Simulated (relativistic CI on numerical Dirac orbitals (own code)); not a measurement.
Sensitivity of the levels of Pu⁵⁵⁺ to α

Computed by Dirac-Coulomb-Breit CI, separate exchange-only KLI orbitals for each configuration, derivatives by finite differences, unscaled Slater integrals, QED left out (own radial code, finite nucleus).

Configuration list (outside the closed core [Ar] 3d10): 4s2 4p6 4d3, 4s2 4p6 4d2 4f, 4s2 4p5 4d4, 4s2 4p6 4d 4f2, 4s 4p6 4d4, 4p6 4d5, 4s2 4p6 4d 4f 5s, 4s2 4p6 4d2 5s. Levels of other configurations are missing.

With x = (α/α₀)² − 1 an excitation energy changes as ω = ω₀ + qx; K = 2q/ω₀ is the relative enhancement. Terms are leading LS components, so labels can repeat.

Lowest level 4s2 4p6 4d3 2D_3/2.

```tsv
Level	ω₀ (cm⁻¹)	q (cm⁻¹)
4s2 4p6 4d3 4F_5/2	489377	547500
4s2 4p6 4d3 4P_3/2	513964	545200
4s2 4p6 4d3 4P_1/2	539346	546400
4s2 4p6 4d3 2H_9/2	540212	543200
4s2 4p6 4d3 2G_7/2	540390	548900
4s2 4p6 4d3 2D_5/2	648213	557000
4s2 4p6 4d3 4F_7/2	1018424	1.092e+06
4s2 4p6 4d3 4F_9/2	1044425	1.095e+06
4s2 4p6 4d3 4P_3/2	1059835	1.096e+06
4s2 4p6 4d3 2P_1/2	1074524	1.096e+06
4s2 4p6 4d3 4P_5/2	1076906	1.091e+06
4s2 4p6 4d3 2H_11/2	1089981	1.092e+06
4s2 4p6 4d3 2F_5/2	1124108	1.101e+06
```

At this charge energies of transitions that change n are usually good to better than 1 %, and those within a shell (Δn = 0) to a few per cent.

Question: Which transition from the lowest level has the largest |K|?

Answer: 4s2 4p6 4d3 4F_5/2 at 489377 cm⁻¹, K = 2.24.
